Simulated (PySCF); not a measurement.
**Nonlinear optical response: `InChI=1S/C5H4O3/c6-5(7)4-2-1-3-8-4/h1-3H,(H,6,7)`**

Geometry:
| atom | x (Å) | y (Å) | z (Å) |
| --- | --- | --- | --- |
| O1 | 2.268 | 1.155 | -0.701 |
| C2 | 1.714 | 0.131 | -0.384 |
| O3 | 2.338 | -1.047 | -0.281 |
| C4 | 0.286 | 0.053 | -0.074 |
| C5 | -0.663 | 1.042 | -0.074 |
| C6 | -1.881 | 0.414 | 0.304 |
| C7 | -1.572 | -0.904 | 0.502 |
| O8 | -0.271 | -1.128 | 0.277 |
| H9 | 3.266 | -0.878 | -0.506 |
| H10 | -0.483 | 2.086 | -0.319 |
| H11 | -2.860 | 0.874 | 0.416 |
| H12 | -2.164 | -1.768 | 0.797 |

Level of theory: quadratic response CAM-B3LYP/aug-cc-pVDZ first hyperpolarisability, Taylor convention, gas phase (PySCF). Geometry: PBE0-D3(BJ)/def2-SVP.

Task: What is the first hyperpolarisability, and how does it disperse?

Result: In 10⁻³⁰ esu, Taylor convention; the vector part is βᵢ = ⅓ Σⱼ (βᵢⱼⱼ + βⱼᵢⱼ + βⱼⱼᵢ); β∥ is 3/5 of the vector part along the dipole, the dipole points from − to +:
```tsv
process	λ (nm)	β vector norm	β∥	β HRS	depolarisation ratio
static β(0;0,0)	∞	2.14	1.21	1.25	2.53
second harmonic β(−2ω;ω,ω)	1907	2.38	1.34	1.37	2.61
Pockels β(−ω;ω,0)	1907	2.22	1.25	–	–
second harmonic β(−2ω;ω,ω)	1064	3.05	1.71	1.67	2.79
Pockels β(−ω;ω,0)	1064	2.40	1.35	–	–
```

Task: Which lowest excitations, dipole and polarisabilities go with it?

Result: S1 5.32 eV (f = 0.357); S2 5.36 eV (f = 0.000); S3 6.31 eV (f = 0.006); dipole 2.16 D; isotropic α 70.0 au static, 70.3 au at 1907 nm, 70.9 au at 1064 nm, 71.2 au at 953.5 nm, 74.2 au at 532 nm.

The PySCF run behind this (12 atoms in its input) needed 25 s of wall time on one thread of Intel Xeon 6975P-C, with a peak memory of 0.85 GiB. The host was shared with other jobs, which can slow a run.
